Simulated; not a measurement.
Two isomers of CH4F2OSi2: A = `O[SiH]1[SiH2]C1(F)F`, B = `O=C([SiH3])[SiH](F)F`.

Computed with an electronic-structure code on PBE0-D4/def2-TZVP structures; ΔE is electronic, products minus reactants. CBS: MP2 limit from def2 TZ/QZ plus the TZ coupled-cluster correction, frozen cores. DFT in def2-TZVPP. B3LYP here is the variant with VWN-RPA as its local correlation; programs differ in this. Each species was taken in one conformer, which may not be the lowest. Close contacts that the SMILES don't draw, and that count in the energies: H···Si 1.63 Å in `O[SiH]1[SiH2]C1(F)F`.

A:

Z-matrix (Å, degrees):
```
Si
Si 1 2.590
C 1 1.860 2 49.5
O 1 1.630 2 129.9 3 96.3
H 1 1.470 2 115.2 3 -113.9
H 1 1.627 2 41.5 3 155.6
H 2 1.533 1 70.9 3 104.0
F 3 1.378 1 112.4 2 113.7
F 3 1.357 1 121.4 2 -117.1
H 4 0.960 1 117.6 2 -46.2
```

B:

```xyz
10

O     1.633    0.967   -0.612
C     0.632    0.373   -0.262
Si   -0.507   -0.504   -1.563
Si    0.266    0.370    1.625
F    -1.301    0.507    1.845
F     0.703   -1.039    2.211
H    -0.945   -1.808   -1.003
H     0.243   -0.673   -2.830
H    -1.698    0.365   -1.755
H     0.974    1.443    2.345
```

Question: Which is lower in electronic energy at CCSD(T)/CBS, and by how much? (An estimate is asked.)

Answer: The calculation gave: B, by 87.2 kcal/mol.

Question: Give E(B) − E(A) in kcal/mol with ωB97M-V, MP2/def2-TZVPP, HF/def2-TZVPP, B2PLYP, CCSD/def2-TZVPP, B3LYP-D4, PBE-D4. (Estimate.)

Answer: the program gave: ωB97M-V -81.5, MP2/def2-TZVPP -90.6, HF/def2-TZVPP -101.5, B2PLYP -89.0, CCSD/def2-TZVPP -89.2, B3LYP-D4 -85.8, PBE-D4 -74.7. None reverses the order clearly.

Largest T1 diagnostic: 0.015.

The D4 term adds +1.0 kcal/mol with B3LYP and +0.4 kcal/mol with PBE0; it sums over pairs of atoms, weighted by their polarisabilities, and B3LYP, whose exchange is more repulsive, gets the larger term. From PBE to PBE0 (25 % exact exchange), in def2-TZVPP and without D4, E(B) − E(A) moves by −2.8 kcal/mol.

Wall-clock times of runs on species here (10 atoms): PBE-D4/def2-TZVPP single point (2 runs), 1.6 to 3.3 s each; PBE0-D4/def2-TZVPP single point (2 runs), 2 to 4.7 s each; B3LYP-D4/def2-TZVPP single point (2 runs), 3.1 to 7 s each; wB97M-V/def2-TZVPP single point (2 runs), 6.5 to 16 s each; PBE0-D4/def2-TZVP relaxation (2 runs), 28 to 93 s each; CCSD(T)/def2-TZVPP single point (2 runs), 1.7 to 5.2 min each. They ran on 4 threads of AMD EPYC 9R45 or Arm Neoverse V1. The hosts were shared, and the program was a development build.
